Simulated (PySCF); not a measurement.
Spectrum to structure. Theory: TDDFT CAM-B3LYP/def2-SVPD, vertical, gas phase, core orbitals frozen in the response (PySCF). Geometries: GFN2-xTB, one conformer each.

```csv
state,E (eV),f
S1,6.22,0.177
S2,6.26,0.107
S3,6.75,0.0068
S4,7.21,0.0001
S5,7.37,0.0003
S6,7.74,0.014
S7,8.06,0.0043
S8,8.08,0.0077
```

Triplets computed (Tamm–Dancoff): 3.93, 5.71, 6.65 eV.

Question: Which structure fits?
A. `C[SiH2][C@H](F)C#C[SiH2]O`
B. `CO[C@@H](C)[SiH](Cl)Cl`
C. `C(=O)(/C=C1/[C@H](C1)F)O`
D. `CO/C(=C/Cl)C(F)F`

Answer: D. Its S1 lies at 6.22 eV; the nearest of the others has S1 at 5.18 eV. S1 is HOMO→LUMO (63%), HOMO→LUMO+2 (19%). Löwdin shares by element: HOMO carbon 46% or more, chlorine 25%, oxygen 22%; LUMO carbon 58% or more, chlorine 9%, oxygen 8% (atoms not listed hold the other 25%). At the same level the other candidates give, for their lowest levels:
- `C[SiH2][C@H](F)C#C[SiH2]O`: 5.18 eV (f 0.007); 6.01 eV (f 0.003); 6.58 eV (f 0.034); 7.23 eV (f 0.031); 7.27 eV (f 0.024); T1 4.75 eV; HOMO -9.04, LUMO 0.08 eV
- `O=C(O)/C=C1\C[C@@H]1F`: 4.89 eV (f 0.000); 5.92 eV (f 0.012); 6.12 eV (f 0.173); 6.45 eV (f 0.376); 7.20 eV (f 0.025); T1 3.81 eV; HOMO -9.69, LUMO -0.79 eV
- `CO[C@@H](C)[SiH](Cl)Cl`: 7.29 eV (f 0.004); 7.45 eV (f 0.013); 7.56 eV (f 0.010); 8.01 eV (f 0.008); 8.07 eV (f 0.009); T1 7.01 eV; HOMO -9.15, LUMO 1.06 eV

Shape of the structure used: `[CH3:1][O:2]/[C:3](=[CH:4]/[Cl:5])[CH:6]([F:7])[F:8]`: C1–O2–C3–C4 0°, O2–C3–C6–F7 55°.

Without π bonds the low states are Rydberg-like; a valence basis with one diffuse set may place them up to an eV too high.

Cost: 4 timed runs behind this (TDDFT CAM-B3LYP/def2-SVPD; inputs of 13 to 17 atoms) needed 75 s to 2 min of wall time each, on one thread of various Arm Neoverse processors (where recorded). Some hosts were shared, so the times are rough.
